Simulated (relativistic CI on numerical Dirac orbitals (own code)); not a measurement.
# Calculated levels, Og79+

Calculated at this level of theory: Dirac-Coulomb-Breit CI, orbitals from a KLI potential per configuration, model QED (radiative potential, 1s self-energy scaled to tabulated hydrogen-like ionisation energies up to Z = 110 and extrapolated), unscaled Slater integrals (own radial code, finite nucleus).

Configuration list (outside the closed core [Ar] 3d10): 4s2.4p6.4d3, 4s2.4p6.4d2.4f, 4s2.4p5.4d4, 4s2.4p5.4d3.4f, 4s.4p6.4d4, 4s.4p6.4d3.4f, 4s2.4p6.4d.4f.5s, 4s2.4p6.4d2.5s, 4s2.4p6.4d2.5p, 4s2.4p5.4d3.5s, 4s2.4p6.4d2.5d, 4s2.4p6.4d2.5f, 4s2.4p6.4d.5s.5p, 4s2.4p6.4d2.5g, 4s2.4p5.4d3.5p, 4s.4p6.4d2.4f.5s, 4s2.4p6.4d2.6s, 4p6.4d4.4f, 4s2.4p6.4d2.6p, 4s2.4p6.4d2.6f, 4s2.4p6.4d2.7s, 4s2.4p6.4d2.7p, 4s2.4p6.4d.4f2, 4s2.4p6.4f3, 4s2.4p5.4d.4f3, 4s.4p6.4d.4f3, 4s2.4p6.4f2.5s, 4s2.4p6.4d.5s2, 4s2.4p6.4f.5s2, 4s2.4p5.4d.4f.5s2, 4s.4p6.4d.4f.5s2, 4s2.4p6.4d.5p2, 4s2.4p6.4f.5p2, 4s2.4p5.4d.4f.5p2, 4s.4p6.4d.4f.5p2, 4s2.4p6.5s.5p2. Double excitations out of closed p, d and f shells are left out; levels of such configurations are missing from the list, as are those of other unlisted configurations, and high levels can miss mixing partners. These lack a partner that the ground configuration has and come out too high: 4s2.4p6.4d2.5p, 4s2.4p5.4d3.5s, 4s2.4p6.4d2.5d, 4s2.4p6.4d2.5f, 4s2.4p6.4d2.5g.

The lowest level is 4s2.4p6.4d3 2D_3/2, with 44 % of that term; Hund's rules for 4s2.4p6.4d3 give 4F with J = 3/2, of which the calculation keeps J, while another term leads.

```csv
No.,Configuration,Term,J,E (eV),%,Landé g,jj configuration (%)
1,4s2.4p6.4d3,2D,3/2,0.000,44,0.766,4d3/2^3 (99)
2,4s2.4p6.4d3,4F,5/2,200.203,76,1.058,4d3/2^2 4d5/2 (99)
3,4s2.4p6.4d3,4P,3/2,204.226,37,1.138,4d3/2^2 4d5/2 (99)
4,4s2.4p6.4d3,2H,9/2,207.709,51,1.012,4d3/2^2 4d5/2 (100)
5,4s2.4p6.4d3,2G,7/2,208.582,50,1.020,4d3/2^2 4d5/2 (99)
6,4s2.4p6.4d3,4P,1/2,208.681,54,1.746,4d3/2^2 4d5/2 (100)
7,4s2.4p6.4d3,2D,5/2,228.067,55,1.181,4d3/2^2 4d5/2 (99)
8,4p5.4d4(1S),2P°,3/2,346.116,21,1.354,4p3/2^3 4d3/2^4 (99)
9,4s2.4p6.4d3,4F,7/2,407.033,75,1.141,4d3/2 4d5/2^2 (99)
10,4s2.4p6.4d3,4F,9/2,411.261,46,1.119,4d3/2 4d5/2^2 (99)
11,4s2.4p6.4d3,4P,3/2,414.908,39,1.079,4d3/2 4d5/2^2 (100)
12,4s2.4p6.4d3,4P,5/2,417.016,50,1.342,4d3/2 4d5/2^2 (99)
13,4s2.4p6.4d3,2P,1/2,417.336,54,1.564,4d3/2 4d5/2^2 (100)
14,4s2.4p6.4d3,2H,11/2,418.221,100,1.076,4d3/2 4d5/2^2 (100)
15,4s2.4p6.4d3,2F,7/2,424.906,71,1.062,4d3/2 4d5/2^2 (99)
16,4s2.4p6.4d3,2F,5/2,425.840,48,1.054,4d3/2 4d5/2^2 (99)
17,4s2.4p6.4d3,2D,3/2,442.132,86,0.829,4d3/2 4d5/2^2 (99)
18,4p5.4d4(3P),4D°,5/2,539.650,30,1.434,4p3/2^3 4d3/2^3 4d5/2 (99)
19,4p5.4d4(5D),4P°,1/2,546.574,26,1.654,4p3/2^3 4d3/2^3 4d5/2 (100)
20,4p5.4d4(3P),2D°,3/2,547.475,26,1.289,4p3/2^3 4d3/2^3 4d5/2 (99)
21,4p5.4d4(1D),2F°,7/2,547.832,26,1.177,4p3/2^3 4d3/2^3 4d5/2 (98)
22,4p5.4d4(3F),4F°,9/2,547.944,26,1.158,4p3/2^3 4d3/2^3 4d5/2 (99)
23,4p5.4d4(1G),2H°,11/2,551.614,32,1.121,4p3/2^3 4d3/2^3 4d5/2 (99)
24,4s2.4p5.4d4,2F°,7/2,554.550,22,1.104,4p3/2^3 4d3/2^3 4d5/2 (99)
25,4p5.4d4(1G),2F°,5/2,558.226,25,1.028,4p3/2^3 4d3/2^3 4d5/2 (97)
26,4p5.4d4(3F),4D°,3/2,563.523,20,1.342,4p3/2^3 4d3/2^3 4d5/2 (98)
27,4p5.4d4(3F),4D°,5/2,564.342,20,1.168,4p3/2^3 4d3/2^3 4d5/2 (94)
28,4p5.4d4(3F),2G°,9/2,566.790,33,1.100,4p3/2^3 4d3/2^3 4d5/2 (99)
29,4p5.4d4(1G),2F°,5/2,568.603,24,0.930,4p3/2^3 4d3/2^3 4d5/2 (72)
30,4p5.4d4(1F),2F°,7/2,569.985,26,1.122,4p3/2^3 4d3/2^3 4d5/2 (99)
31,4p5.4d4(1F),2D°,3/2,574.526,25,0.831,4p3/2^3 4d3/2^3 4d5/2 (62)
32,4d2(1D).4f,2P°,1/2,575.405,23,0.754,4p3/2^3 4d3/2^3 4d5/2 (54)
33,4d2(3F).4f,4H°,7/2,587.032,44,0.813,4d3/2^2 4f5/2 (99)
34,4d2(3F).4f,4I°,9/2,588.283,56,0.811,4d3/2^2 4f5/2 (99)
35,4d2(1S).4f,2F°,5/2,614.678,45,0.838,4d3/2^2 4f5/2 (99)
36,4d2(1D).4f,2P°,1/2,615.967,26,0.714,4d3/2^2 4f5/2 (54)
37,4s2.4p6.4d3,4F,9/2,618.567,45,1.177,4d5/2^3 (99)
38,4s2.4p6.4d3,2P,3/2,628.925,47,1.176,4d5/2^3 (99)
39,4s2.4p6.4d3,2D,5/2,636.641,56,1.177,4d5/2^3 (99)
40,4d2(1D).4f,2D°,3/2,648.345,28,0.814,4d3/2^2 4f5/2 (61)
41,4d2(1D).4f,2F°,5/2,654.211,27,0.835,4d3/2^2 4f5/2 (64)
42,4d2(1D).4f,2F°,7/2,666.711,28,1.072,4d3/2^2 4f7/2 (95)
43,4d2(3F).4f,2I°,11/2,670.817,28,1.007,4d3/2^2 4f7/2 (95)
44,4d2(1D).4f,2D°,5/2,671.182,26,1.162,4d3/2^2 4f7/2 (93)
45,4d2(3F).4f,4H°,9/2,671.988,29,1.029,4d3/2^2 4f7/2 (95)
46,4d2(3F).4f,4P°,3/2,673.230,27,1.438,4d3/2^2 4f7/2 (94)
47,4d2(1S).4f,2F°,7/2,692.898,36,1.128,4d3/2^2 4f7/2 (94)
48,4p5.4d4(5D),6D°,7/2,741.465,28,1.377,4p3/2^3 4d3/2^2 4d5/2^2 (98)
49,4p5.4d4(5D),6D°,9/2,742.657,24,1.234,4p3/2^3 4d3/2^2 4d5/2^2 (99)
50,4p5.4d4(5D),4P°,1/2,746.843,34,1.600,4p3/2^3 4d3/2^2 4d5/2^2 (99)
51,4p5.4d4(3F),4G°,11/2,748.140,36,1.181,4p3/2^3 4d3/2^2 4d5/2^2 (99)
52,4p5.4d4(5D),4F°,3/2,748.233,26,1.307,4p3/2^3 4d3/2^2 4d5/2^2 (98)
53,4p5.4d4(5D),6P°,5/2,749.981,24,1.362,4p3/2^3 4d3/2^2 4d5/2^2 (99)
54,4p5.4d4(3H),4I°,13/2,752.094,45,1.138,4p3/2^3 4d3/2^2 4d5/2^2 (99)
55,4p5.4d4(3G),4F°,7/2,752.691,21,1.067,4p3/2^3 4d3/2^2 4d5/2^2 (98)
56,4p5.4d4(3F),4G°,11/2,754.473,30,1.140,4p3/2^3 4d3/2^2 4d5/2^2 (99)
57,4p5.4d4(1I),2K°,15/2,755.227,57,1.108,4p3/2^3 4d3/2^2 4d5/2^2 (100)
58,4s2.4p5.4d4,2G°,9/2,755.894,31,1.146,4p3/2^3 4d3/2^2 4d5/2^2 (99)
59,4p5.4d4(3F),4F°,7/2,756.640,27,1.219,4p3/2^3 4d3/2^2 4d5/2^2 (96)
60,4p5.4d4(3F),4F°,5/2,757.334,22,1.075,4p3/2^3 4d3/2^2 4d5/2^2 (99)
61,4p5.4d4(3P),4D°,5/2,759.264,27,1.223,4p3/2^3 4d3/2^2 4d5/2^2 (95)
62,4p5.4d4(3G),2H°,9/2,759.420,39,1.067,4p3/2^3 4d3/2^2 4d5/2^2 (97)
63,4p5.4d4(3D),4P°,3/2,759.595,26,1.409,4p3/2^3 4d3/2^2 4d5/2^2 (97)
64,4p5.4d4(3P),4D°,7/2,762.323,27,1.135,4p3/2^3 4d3/2^2 4d5/2^2 (92)
65,4p5.4d4(1I),2I°,13/2,763.694,57,1.081,4p3/2^3 4d3/2^2 4d5/2^2 (99)
66,4p5.4d4(1G),2H°,11/2,763.712,51,1.071,4p3/2^3 4d3/2^2 4d5/2^2 (91)
67,4p5.4d4(1G),2G°,9/2,763.949,37,1.111,4p3/2^3 4d3/2^2 4d5/2^2 (94)
68,4p5.4d4(1G),2F°,5/2,764.021,30,1.015,4p3/2^3 4d3/2^2 4d5/2^2 (95)
69,4p5.4d4(3F),2D°,3/2,768.017,42,0.818,4p3/2^3 4d3/2^2 4d5/2^2 (97)
70,4p5.4d4(3H),4G°,7/2,768.673,25,1.105,4p3/2^3 4d3/2^2 4d5/2^2 (81)
```

Energies count from the lowest computed level; ° marks odd parity. Percentages are summed over parent terms; the parents shown are those of the largest component, closed shells are left out there. Filled j subshells are mostly left out of the jj labels.

The mean weight of the leading LS term, summed over parents, in these 70 levels is 38 %, and that of the leading jj configuration (from the same eigenvectors) 95 %, so jj coupling describes them better and the LS labels are nominal.

At this charge energies of transitions that change n are usually good to better than 1 %, and those within a shell (Δn = 0) to a few per cent.

LS names give the leading component of a level, which can be under half, so a name can repeat, a term be missing and a line seem to break the LS rules.

The calculation behind this took 14 s of wall time on one thread of Arm Neoverse V1. The host was shared with other jobs, which can slow a run.
